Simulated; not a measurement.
Relaxation of [SiH5]− (start shape: square pyramidal). Method: Hartree-Fock/def2-TZVPD, restricted.

Input:
```yaml
crystal:
  periodic: [false, false, false]
  atoms:
    - { symbol: Si, position_ang: [0.0, 0.0, -0.0408] }
    - { symbol: H, position_ang: [0.0, 0.0, 1.4134] }
    - { symbol: H, position_ang: [1.4224, 0.0, -0.3431] }
    - { symbol: H, position_ang: [0.0, 1.4224, -0.3431] }
    - { symbol: H, position_ang: [-1.4224, 0.0, -0.3431] }
    - { symbol: H, position_ang: [0.0, -1.4224, -0.3431] }
basis:
  gaussian: { orbitals: def2-TZVPD }
hamiltonian:
  xc: hf
total_charge: -1
magnetization:
  spin_polarized: false
relax:
  f_tol: 0.004
  max_steps: 150
  escape_saddle: false
```

Output:

```
[...]
integrals: 0.01 GiB planned
589 factors; their error is unknown
mean field: 0.12 GiB planned
mean field evaluation 1: about -7937.9076 eV, gradient 1.3e1 eV
mean field evaluation 2: about -7938.6823 eV, gradient 3.8e0 eV
mean field evaluation 4: about -7938.7570 eV, gradient 1.9e-1 eV
mean field evaluation 8: about -7938.7925 eV, gradient 3.3e-5 eV
mean field -7938.79248349 eV, -291.7452426614 hartree, gradient 2.0e-5 eV, S^2 0.000000; 0 other end points of the search recorded, 0 dependent functions left out
the calculation of the forces begins
reference -7938.79248349 eV, -291.7452426614 hartree; 10, 10 occupied and 78, 78 virtual orbitals, 589 factors
relax step   1: F+E_penalty+E_count = -7938.79248349 eV  Δ(F+E_penalty+E_count) = +0.000e0 eV  max|allowed force component| = 2.109e0 eV/Å  Δτ_max = 0.0000 Å  (27 SCF iters, accepted)
these checks for a lower state are left out or cut short: starts, cluster_reference, orbital_swaps, neighbouring_geometries, increment
integrals: 0.01 GiB planned
589 factors; their error is unknown
mean field: 0.12 GiB planned
mean field evaluation 16: about -7939.2367 eV, gradient 1.0e-1 eV
mean field -7939.23673089 eV, -291.7615684521 hartree, gradient 1.4e-5 eV, S^2 0.000000; 0 other end points of the search recorded, 0 dependent functions left out
the calculation of the forces begins
reference -7939.23673089 eV, -291.7615684521 hartree; 10, 10 occupied and 78, 78 virtual orbitals, 589 factors
relax step   2: F+E_penalty+E_count = -7939.23673089 eV  Δ(F+E_penalty+E_count) = -4.442e-1 eV  max|allowed force component| = 6.024e-1 eV/Å  Δτ_max = 0.0778 Å  (24 SCF iters, accepted)
these checks for a lower state are left out or cut short: starts, cluster_reference, orbital_swaps, neighbouring_geometries, increment
integrals: 0.01 GiB planned
589 factors; their error is unknown
mean field: 0.12 GiB planned
mean field -7939.28767205 eV, -291.7634405055 hartree, gradient 1.5e-5 eV, S^2 0.000000; 0 other end points of the search recorded, 0 dependent functions left out
the calculation of the forces begins
reference -7939.28767205 eV, -291.7634405055 hartree; 10, 10 occupied and 78, 78 virtual orbitals, 589 factors
relax step   3: F+E_penalty+E_count = -7939.28767205 eV  Δ(F+E_penalty+E_count) = -5.094e-2 eV  max|allowed force component| = 5.655e-2 eV/Å  Δτ_max = 0.0350 Å  (25 SCF iters, accepted)
these checks for a lower state are left out or cut short: starts, cluster_reference, orbital_swaps, neighbouring_geometries, increment
integrals: 0.01 GiB planned
589 factors; their error is unknown
mean field: 0.12 GiB planned
mean field evaluation 32: about -7939.2881 eV, gradient 1.3e-4 eV
mean field -7939.28809162 eV, -291.7634559243 hartree, gradient 1.6e-5 eV, S^2 0.000000; 0 other end points of the search recorded, 0 dependent functions left out
the calculation of the forces begins
reference -7939.28809162 eV, -291.7634559243 hartree; 10, 10 occupied and 78, 78 virtual orbitals, 589 factors
relax step   4: F+E_penalty+E_count = -7939.28809162 eV  Δ(F+E_penalty+E_count) = -4.196e-4 eV  max|allowed force component| = 7.042e-2 eV/Å  Δτ_max = 0.0107 Å  (27 SCF iters, accepted)
these checks for a lower state are left out or cut short: starts, cluster_reference, orbital_swaps, neighbouring_geometries, increment
integrals: 0.01 GiB planned
589 factors; their error is unknown
mean field: 0.12 GiB planned
mean field -7939.28836758 eV, -291.7634660655 hartree, gradient 1.6e-5 eV, S^2 0.000000; 0 other end points of the search recorded, 0 dependent functions left out
the calculation of the forces begins
reference -7939.28836758 eV, -291.7634660655 hartree; 10, 10 occupied and 78, 78 virtual orbitals, 589 factors
relax step   5: F+E_penalty+E_count = -7939.28836758 eV  Δ(F+E_penalty+E_count) = -2.760e-4 eV  max|allowed force component| = 1.483e-3 eV/Å  Δτ_max = 0.0039 Å  (26 SCF iters, accepted)
integrals: 0.01 GiB planned
589 factors; their error is unknown
mean field: 0.12 GiB planned
mean field -7939.28836758 eV, -291.7634660655 hartree, gradient 1.6e-5 eV, S^2 0.000000; 1 other end points of the search recorded, 0 dependent functions left out
the calculation of the forces begins
reference -7939.28836758 eV, -291.7634660655 hartree; 10, 10 occupied and 78, 78 virtual orbitals, 589 factors
Total energy: -7939.28836758 eV, -291.7634660655 hartree
Atom 0 at     0.000000     0.000000    -0.028972 Å, force    -0.000000     0.000000    -0.001396 eV/Å
Atom 1 at     0.000000     0.000000     1.475787 Å, force    -0.000000     0.000000     0.001483 eV/Å
Atom 2 at     1.536675    -0.000000    -0.361654 Å, force    -0.000047    -0.000000    -0.000022 eV/Å
Atom 3 at    -0.000000     1.536675    -0.361654 Å, force    -0.000000    -0.000047    -0.000022 eV/Å
Atom 4 at    -1.536675    -0.000000    -0.361654 Å, force     0.000047     0.000000    -0.000022 eV/Å
Atom 5 at    -0.000000    -1.536675    -0.361654 Å, force    -0.000000     0.000047    -0.000022 eV/Å
Dipole moment:    -0.000000    -0.000000     0.041627 e Å
```

Vibrations at the relaxed geometry, end of the output:

```
the calculation of the forces begins
reference -7939.28835825 eV, -291.7634657228 hartree; 10, 10 occupied and 78, 78 virtual orbitals, 589 factors
WARN: phonons: modes at or below zero, which the zero-point energy, F, S and C_V leave out: 1, the lowest at -493.71 cm⁻¹ …
Total energy: -7939.28836758 eV, -291.7634660655 hartree
Atom 0 at     0.000000     0.000000    -0.028972 Å, force    -0.000000     0.000000    -0.001394 eV/Å
Atom 1 at     0.000000     0.000000     1.475787 Å, force    -0.000000    -0.000000     0.001482 eV/Å
Atom 2 at     1.536675     0.000000    -0.361654 Å, force    -0.000047    -0.000000    -0.000022 eV/Å
Atom 3 at     0.000000     1.536675    -0.361654 Å, force     0.000000    -0.000047    -0.000022 eV/Å
Atom 4 at    -1.536675     0.000000    -0.361654 Å, force     0.000047    -0.000000    -0.000022 eV/Å
Atom 5 at     0.000000    -1.536675    -0.361654 Å, force     0.000000     0.000047    -0.000022 eV/Å
Dipole moment:    -0.000000    -0.000000     0.041627 e Å
Vibrations: -493.71 988.99 988.99 1043.49 1142.77 1142.77 1382.12 1390.54 1749.09 1749.09 1941.78 2139.69 cm⁻¹, zero-point energy 0.970754 eV
```

Outcome: the intended bonds are there, in a shape that is square pyramidal; first-order saddle, 494i cm⁻¹. The symmetry of the start probably held the run here. Following the imaginary mode down leads 3.33 kcal/mol lower, to a minimum (same bonds, trigonal bipyramidal; D3h). Bonds are judged by distance (1.2 times the sum of covalent radii, 1.32 for bridging hydrogen, 1.5 where pieces are held stiffly; atoms across a flat four-ring of two O, N, S or halogen bridges, and doubly bridged s-block atoms, are not joined).
